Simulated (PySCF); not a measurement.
Intended: FMg, charge +1, singlet, at a GFN2-xTB geometry (such geometries of metal compounds can be far from the true shape), B3LYP/6-31G*, IEF-PCM(water) run with PySCF.

Here is a job for PySCF.
```python
from pyscf import gto, scf, dft, solvent

mol = gto.Mole()
mol.atom = '''
    Mg   -0.000000   -0.000000   -0.745979
    F     0.000000    0.000000    0.994639
'''
mol.basis = '6-31g*'
mol.charge = 1
mol.spin = 0
mol.verbose = 3
mol.build()

mf = dft.RKS(mol)
mf.xc = 'b3lyp'
mf = mf.PCM()
mf.with_solvent.method = 'IEF-PCM'
mf.with_solvent.eps = 'water'
mf.kernel()
```

The log (banner, timings and long lists left out):

```
WARN: PCM is an experimental feature. It is still in testing.
Features and APIs may be changed in the future.

Traceback (most recent call last):
  File "input.py", line 19, in <module>
  File "<string>", line 2, in kernel
  File "site-packages/pyscf/scf/hf.py", line 2099, in scf
  File "site-packages/pyscf/scf/hf.py", line 132, in kernel
  File "site-packages/pyscf/solvent/_attach_solvent.py", line 88, in get_veff
  File "site-packages/pyscf/solvent/ddcosmo.py", line 764, in kernel
  File "site-packages/pyscf/solvent/pcm.py", line 470, in _get_vind
  File "site-packages/pyscf/solvent/pcm.py", line 433, in build
TypeError: unsupported operand type(s) for -: 'str' and 'float'
```

**Question.** Why isn't this the intended calculation, and what should change?

**Answer.** Eps was given the solvent's name. The run stops with an error: `TypeError: unsupported operand type(s) for -: 'str' and 'float'`. Mend: 78.3553.
```diff
 mf.with_solvent.method = 'IEF-PCM'
-mf.with_solvent.eps = 'water'
+mf.with_solvent.eps = 78.3553
 mf.kernel()
```
The mended run converges to -299.83169 Eh.
